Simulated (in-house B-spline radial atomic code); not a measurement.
Orbital energies and mean radii along the 32-electron series, configuration 1s2 2s2 2p6 3s2 3p6 3d10 4s2 4p1/2(2). The effective charge is n√(-2ε), a non-relativistic measure. Computed with an all-electron radial atomic-structure program (B-spline basis): Dirac-Hartree-Fock, jj configuration that fills j = l - 1/2 first, finite nuclei.

For ions that NIST doesn't list, the configuration is carried over from the isoelectronic series.

```csv
ion,Z,energy of 3d3/2 (Eh),mean radius of 3d3/2 (bohr),energy of 3s1/2 (Eh),mean radius of 3s1/2 (bohr),effective charge of 3d3/2
Fl82+,114,-469.83,0.099116,-626.91,0.10177,91.962
Mc83+,115,?,?,?,?,?
Lv84+,116,?,?,?,?,?
Ts85+,117,-502.85,0.095756,-680.43,0.096938,95.138
Og86+,118,-514.12,0.094677,-699.2,0.095363,96.199
```

Task: Fill in the row of Mc83+.

Result: energy of 3d3/2 (Eh): -480.7; mean radius of 3d3/2 (bohr): 0.097974; energy of 3s1/2 (Eh): -644.32; mean radius of 3s1/2 (bohr): 0.10014; effective charge of 3d3/2: 93.02.

Task: Fill in the row of Lv84+.

Result: energy of 3d3/2 (Eh): -491.71; mean radius of 3d3/2 (bohr): 0.096854; energy of 3s1/2 (Eh): -662.14; mean radius of 3s1/2 (bohr): 0.098532; effective charge of 3d3/2: 94.078.

Task: How does the screening of 3d3/2 change?

Result: Z less the effective charge goes from 22.04 at Z = 114 to 21.80 at Z = 118.

Time and hardware: 5 timed runs behind this took 0.28 to 0.44 s of wall time each (median 0.42 s), on one thread (processor not recorded).
